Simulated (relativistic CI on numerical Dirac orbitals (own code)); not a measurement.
# Forbidden lines of Rf12+

Method of calculation: Dirac-Coulomb-Breit CI, separate exchange-only KLI orbitals for each configuration, QED by a radiative potential, unscaled Slater integrals (own radial code, finite nucleus).

Configuration list (outside the closed core [Xe] 4f14 5d10 6p6): 5f6 6s2, 5f8, 5f7 6s, 5f5 6s2 7s, 5f4 6s2 7s2, 5f5 6s2 8s, 5f6 7s2. Levels of other configurations are missing.

```tsv
λ vac (nm)	Lower	Upper	Type	A (s⁻¹)	E lower (cm⁻¹)	E upper (cm⁻¹)
196.35	5f6 6s2 7F_2 [3]	5f6 6s2 5G_2 [23]	M1	1.82e+02	28391.9	79322.5
212.16	5f6 6s2 7F_3 [4]	5f6 6s2 5D_3 [25]	M1	1.15e+02	36445.2	83578.8
229.52	5f6 6s2 5D_1 [2]	5f6 6s2 3F_2 [11]	M1	5.94e+02	16482.0	60051.7
231.64	5f6 6s2 5G_6 [5]	5f6 6s2 5H_7 [28]	M1	5.48e+01	41966.4	85136.0
233.22	5f6 6s2 7F_3 [4]	5f6 6s2 5G_2 [23]	M1	4.29e+02	36445.2	79322.5
242.15	5f6 6s2 7F_4 [6]	5f6 6s2 5D_3 [25]	M1	8.17e+02	42281.5	83578.8
285.75	5f6 6s2 7F_2 [3]	5f6 6s2 3G_3 [12]	M1	3.32e+02	28391.9	63387.6
287.92	5f6 6s2 5G_6 [5]	5f6 6s2 5G_5 [20]	M1	2.96e+02	41966.4	76697.9
301.91	5f6 6s2 7F_3 [4]	5f6 6s2 5D_2 [16]	M1	4.42e+02	36445.2	69567.8
315.86	5f6 6s2 7F_2 [3]	5f6 6s2 3F_2 [11]	M1	1.55e+02	28391.9	60051.7
317.10	5f6 6s2 7F_5 [8]	5f6 6s2 5H_4 [22]	M1	9.51e+01	45701.5	77237.6
320.78	5f6 6s2 7F_3 [4]	5f6 6s2 3H_4 [13]	M1	1.73e+02	36445.2	67619.0
333.47	5f6 6s2 7F_2 [3]	5f6 6s2 7F_1 [10]	M1	8.30e+02	28391.9	58379.8
348.74	5f6 6s2 7F_6 [9]	5f6 6s2 5H_7 [28]	M1	3.91e+01	56461.1	85136.0
362.95	5f6 6s2 5D_1 [2]	5f6 6s2 7F_0 [7]	M1	1.38e+03	16482.0	44034.1
371.16	5f6 6s2 7F_3 [4]	5f6 6s2 3G_3 [12]	M1	1.91e+02	36445.2	63387.6
378.35	5f6 6s2 7F_1 [10]	5f6 6s2 5D_0 [27]	M1	9.70e+02	58379.8	84810.2
382.43	5f6 6s2 5G_6 [5]	5f6 6s2 5L_7 [15]	M1	2.26e+02	41966.4	68114.8
387.58	5f6 6s2 5G_6 [5]	5f6 6s2 3I_5 [14]	M1	5.91e+01	41966.4	67767.5
392.37	5f6 6s2 7F_4 [6]	5f6 6s2 3I_5 [14]	M1	8.93e+01	42281.5	67767.5
394.67	5f6 6s2 7F_4 [6]	5f6 6s2 3H_4 [13]	M1	2.45e+02	42281.5	67619.0
453.19	5f6 6s2 7F_5 [8]	5f6 6s2 3I_5 [14]	M1	2.69e+02	45701.5	67767.5
488.91	5f6 6s2 3G_3 [12]	5f6 6s2 5H_4 [26]	M1	1.30e+02	63387.6	83841.4
511.01	5f6 6s2 7F_6 [9]	5f6 6s2 5L_6 [18]	M1	3.61e+02	56461.1	76030.2
518.92	5f6 6s2 3F_2 [11]	5f6 6s2 5G_2 [23]	M1	1.50e+02	60051.7	79322.5
587.50	5f6 6s2 5L_7 [15]	5f6 6s2 5H_7 [28]	M1	7.49e+01	68114.8	85136.0
606.72	5f6 6s2 5D_0 [1]	5f6 6s2 5D_1 [2]	M1	2.33e+02	0.0	16482.0
689.91	5f6 6s2 5G_6 [5]	5f6 6s2 7F_6 [9]	M1	1.80e+02	41966.4	56461.1
839.64	5f6 6s2 5D_1 [2]	5f6 6s2 7F_2 [3]	M1	1.24e+02	16482.0	28391.9
858.10	5f6 6s2 7F_6 [9]	5f6 6s2 5L_7 [15]	M1	3.42e+01	56461.1	68114.8
```

Terms are leading LS components. Brackets give the number of a level in order of energy, since labels repeat. The list gives strong lines, with weight on those to low levels, among the lowest 200 of 2438 levels, so that lines to higher ones, which can be the strongest, are missing. Levels whose partners in the same complex of configurations lie outside the list can be far off, and so can their lines. Rates are taken at the computed energies, electric ones in the length gauge.

At this charge energies of transitions that change n are usually good to better than 1 %, and those within a shell (Δn = 0) to a few per cent. Terms inside the open d or f shell come out 10 to 20 % too wide with unscaled integrals. Levels and lines within the n = 5 or 6 shells can be off by up to 10 % or somewhat more, and those that change n by about 2 %, since core polarisation is missing.

LS names give the leading component of a level, which can be under half, so a name can repeat, a term be missing and a line seem to break the LS rules.

Timing: the calculation behind this took 2.5 s of wall time on one thread (processor not recorded).
